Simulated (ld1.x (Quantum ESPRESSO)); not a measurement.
# Pa (Z = 91): PAW pseudisation with PBEsol, fully relativistic reference atom.

Input for ld1.x (Quantum ESPRESSO) 7.5:

```
&input
   title='Pa', zed=91., rel=2, dft='PBESOL', iswitch=3,
   config='[Rn] 5f1 6d2 7s2 7p0', rel_dist='average',
   nld=7, rlderiv=3.75, eminld=-9.0, emaxld=5.0, deld=0.04
 /
 &inputp
   pseudotype=3, lpaw=.true., tm=.true., lloc=-1, rcloc=1.60,
   nlcc=.true., rcore=1.20,
   which_augfun='PSQ', rmatch_augfun_nc=.true.,
   file_pseudopw='Pa.UPF', file_wfcaegen='ae.wfc', file_wfcncgen='nc.wfc', file_beta='beta', file_chi='chi', file_wfcusgen='us.wfc'
 /
8
6S  1  0   2.00   0.00  1.90  2.15  0.0
7S  2  0   2.00   0.00  1.90  2.15  0.0
6P  2  1   6.00   0.00  2.85  3.45  0.0
7P  3  1   0.00   0.00  2.85  3.45  0.0
5D  3  2  10.00   0.00  1.20  1.65  0.0
6D  4  2   2.00   0.00  1.20  1.65  0.0
5F  4  3   1.00   0.00  1.70  1.85  0.0
5F  4  3   0.00   3.65  1.70  1.85  0.0
 &test
   configts(1)='5d10 5f1 6s2 6p6 6d2 7s2 7p0'
 /
```

Command:

```bash
ld1.x < Pa.in > Pa.out
```

The program printed (shortened: banner, matrices, multipoles, cross overlaps and the repeated all-electron block are left out):

```
[... start of the log left out ...]
     Speed at rcutus      1.054 a.u.,  v/c =  0.007690,  (v/c)^2 =  0.00005914

     Wfc 6D LC norm =  0.99993552 SC norm =  0.00006228 missing  0.00000221
     Speed at rcutus      0.946 a.u.,  v/c =  0.006902,  (v/c)^2 =  0.00004764

     Wfc 5F LC norm =  0.99971421 SC norm =  0.00028579 missing  0.00000000
     Speed at rcutus      1.087 a.u.,  v/c =  0.007931,  (v/c)^2 =  0.00006289

     Wfc 5F LC norm =  0.99972708 SC norm =  0.00027271 missing  0.00000021
     Speed at rcutus      1.114 a.u.,  v/c =  0.008128,  (v/c)^2 =  0.00006606
      Wfc-us  6S rcutus= 2.147  Estimated cut-off energy=    11.77 Ry
      Wfc-us  7S rcutus= 2.147  Estimated cut-off energy=    22.76 Ry
      Wfc-us  6P rcutus= 3.453  Estimated cut-off energy=     7.63 Ry
      Wfc-us  6P rcutus= 3.453  Estimated cut-off energy=     7.42 Ry
      Wfc-us  7P rcutus= 3.453  Estimated cut-off energy=     5.90 Ry
      Wfc-us  7P rcutus= 3.453  Estimated cut-off energy=    13.87 Ry
      Wfc-us  5D rcutus= 1.631  Estimated cut-off energy=    47.35 Ry
      Wfc-us  5D rcutus= 1.631  Estimated cut-off energy=    47.11 Ry
      Wfc-us  6D rcutus= 1.631  Estimated cut-off energy=    38.57 Ry
      Wfc-us  6D rcutus= 1.631  Estimated cut-off energy=    38.09 Ry
      Wfc-us  5F rcutus= 1.848  Estimated cut-off energy=    46.38 Ry
      Wfc-us  5F rcutus= 1.848  Estimated cut-off energy=    46.29 Ry
      Wfc-us  5F rcutus= 1.848  Estimated cut-off energy=    40.25 Ry
      Wfc-us  5F rcutus= 1.848  Estimated cut-off energy=    39.96 Ry

     Required augmentation: PSQ   radius:    3.450000

     Q pseudized with Bessel functions
     Expected ecutrho=     424.8809 due to l1=  2   l2=  3

 %%%%%%%%%%%%%%%%%%%%%%%%%%%%%%%%%%%%%%%%%%%%%%%%%%%%%%%%%%%%%%%%%%%%%%%%%%%%%%
     Error in routine new_paw_hamiltonian (1):
     negative rho
 %%%%%%%%%%%%%%%%%%%%%%%%%%%%%%%%%%%%%%%%%%%%%%%%%%%%%%%%%%%%%%%%%%%%%%%%%%%%%%

     stopping ...
```

The run stopped because the spherical valence density built from the smooth waves and the augmentation charge turned negative at some radius.

The run took about 0.33 s on one core of a shared server CPU.
